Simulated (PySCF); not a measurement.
Isomers of C5H7F3N2, mass 152.056 u with the commonest isotopes. Computed with PBE0/pcSseg-1 in PySCF (dipole) on a GFN2-xTB geometry, gas phase. One conformer each, none proved a minimum here; rigid rotors.

Problem. Order these by rotational constant C, largest first.
A. `C[C@@H]1CNN=C1C(F)(F)F`
B. `[CH3:1][CH2:2]/[CH:3]=[N:4]/[N:5]=[CH:6]\[C:7]([F:8])([F:9])[F:10]` with C1–C2–C3–N4 119°, C3–N4–N5–C6 103°
C. `[CH2:1]=[N:2]/[N:3]=[C:4](\[CH2:5][CH3:6])[C:7]([F:8])([F:9])[F:10]` with C1–N2–N3–C4 -106°, N3–C4–C5–C6 90°
D. `[CH3:1]/[CH:2]=[N:3]\[N:4]=[C:5](/[CH3:6])[C:7]([F:8])([F:9])[F:10]` with C2–N3–N4–C5 -103°
E. `[CH3:1][C:2]([CH3:3])=[N:4]/[N:5]=[CH:6]/[C:7]([F:8])([F:9])[F:10]` with C2–N4–N5–C6 103°
F. `[CH2:1]=[CH:2]/[CH:3]=[N:4]\[NH:5][CH2:6][C:7]([F:8])([F:9])[F:10]` with C1–C2–C3–N4 180°, C3–N4–N5–C6 -161°, N4–N5–C6–C7 88°

Solution. A (864.3 MHz), C (754.7 MHz), D (686.9 MHz), B (617.7 MHz), F (566.0 MHz), E (514.3 MHz).

Problem. Order these by rotational constant B, smallest first.
A. `[CH3:1][C:2]([CH3:3])=[N:4]/[N:5]=[CH:6]/[C:7]([F:8])([F:9])[F:10]` with C2–N4–N5–C6 103°
B. `C[C@@H]1CNN=C1C(F)(F)F`
C. `[CH2:1]=[CH:2]/[CH:3]=[N:4]\[NH:5][CH2:6][C:7]([F:8])([F:9])[F:10]` with C1–C2–C3–N4 180°, C3–N4–N5–C6 -161°, N4–N5–C6–C7 88°
D. `[CH2:1]=[N:2]/[N:3]=[C:4](\[CH2:5][CH3:6])[C:7]([F:8])([F:9])[F:10]` with C1–N2–N3–C4 -106°, N3–C4–C5–C6 90°
E. `[CH3:1][CH2:2]/[CH:3]=[N:4]/[N:5]=[CH:6]\[C:7]([F:8])([F:9])[F:10]` with C1–C2–C3–N4 119°, C3–N4–N5–C6 103°
F. `[CH3:1]/[CH:2]=[N:3]\[N:4]=[C:5](/[CH3:6])[C:7]([F:8])([F:9])[F:10]` with C2–N3–N4–C5 -103°

Solution. A (541.1 MHz), C (584.2 MHz), E (697.1 MHz), F (714.5 MHz), D (964.4 MHz), B (1092 MHz).

Problem. Order these by out-of-plane moment Σ m c² = (Ia + Ib − Ic)/2, largest first.
A. `[CH3:1]/[CH:2]=[N:3]\[N:4]=[C:5](/[CH3:6])[C:7]([F:8])([F:9])[F:10]` with C2–N3–N4–C5 -103°
B. `C[C@@H]1CNN=C1C(F)(F)F`
C. `[CH2:1]=[CH:2]/[CH:3]=[N:4]\[NH:5][CH2:6][C:7]([F:8])([F:9])[F:10]` with C1–C2–C3–N4 180°, C3–N4–N5–C6 -161°, N4–N5–C6–C7 88°
D. `[CH2:1]=[N:2]/[N:3]=[C:4](\[CH2:5][CH3:6])[C:7]([F:8])([F:9])[F:10]` with C1–N2–N3–C4 -106°, N3–C4–C5–C6 90°
E. `[CH3:1][C:2]([CH3:3])=[N:4]/[N:5]=[CH:6]/[C:7]([F:8])([F:9])[F:10]` with C2–N4–N5–C6 103°
F. `[CH3:1][CH2:2]/[CH:3]=[N:4]/[N:5]=[CH:6]\[C:7]([F:8])([F:9])[F:10]` with C1–C2–C3–N4 119°, C3–N4–N5–C6 103°

Solution. A (84.92 u·Å²), C (65.86 u·Å²), D (63.05 u·Å²), B (56.08 u·Å²), F (53.39 u·Å²), E (50.81 u·Å²).

```json
{"SMILES": "C/C=N\\N=C(/C)C(F)(F)F", "point group": "C1", "Ia (u·Å²)": "198.33", "Ib (u·Å²)": "707.30", "Ic (u·Å²)": "735.79", "κ": "-0.97", "μa (D)": "3.33", "μb (D)": "1.99", "μc (D)": "1.35"}
{"SMILES": "C=C/C=N\\NCC(F)(F)F", "point group": "C1", "Ia (u·Å²)": "159.51", "Ib (u·Å²)": "865.07", "Ic (u·Å²)": "892.86", "κ": "-0.99", "μa (D)": "1.38", "μb (D)": "0.14", "μc (D)": "1.69"}
{"SMILES": "C=N/N=C(\\CC)C(F)(F)F", "point group": "C1", "Ia (u·Å²)": "271.75", "Ib (u·Å²)": "524.02", "Ic (u·Å²)": "669.66", "κ": "-0.62", "μa (D)": "2.89", "μb (D)": "2.26", "μc (D)": "0.26"}
{"SMILES": "CC(C)=N/N=C/C(F)(F)F", "point group": "C1", "Ia (u·Å²)": "150.22", "Ib (u·Å²)": "933.97", "Ic (u·Å²)": "982.57", "κ": "-0.98", "μa (D)": "4.31", "μb (D)": "1.12", "μc (D)": "1.47"}
{"SMILES": "C[C@@H]1CNN=C1C(F)(F)F", "point group": "C1", "Ia (u·Å²)": "234.01", "Ib (u·Å²)": "462.88", "Ic (u·Å²)": "584.73", "κ": "-0.65", "μa (D)": "4.34", "μb (D)": "1.33", "μc (D)": "0.06"}
{"SMILES": "CC/C=N/N=C\\C(F)(F)F", "point group": "C1", "Ia (u·Å²)": "199.94", "Ib (u·Å²)": "724.94", "Ic (u·Å²)": "818.10", "κ": "-0.92", "μa (D)": "1.97", "μb (D)": "0.35", "μc (D)": "0.91"}
```

Time and hardware: 6 timed runs behind this (PBE0/pcSseg-1 NMR shielding; inputs of 17 atoms) took 34 s to 2 min of wall time each (median 39 s), on one thread of Arm Neoverse V1 or Arm Neoverse V2 (where recorded). Some hosts were shared with other jobs, which can slow a run.
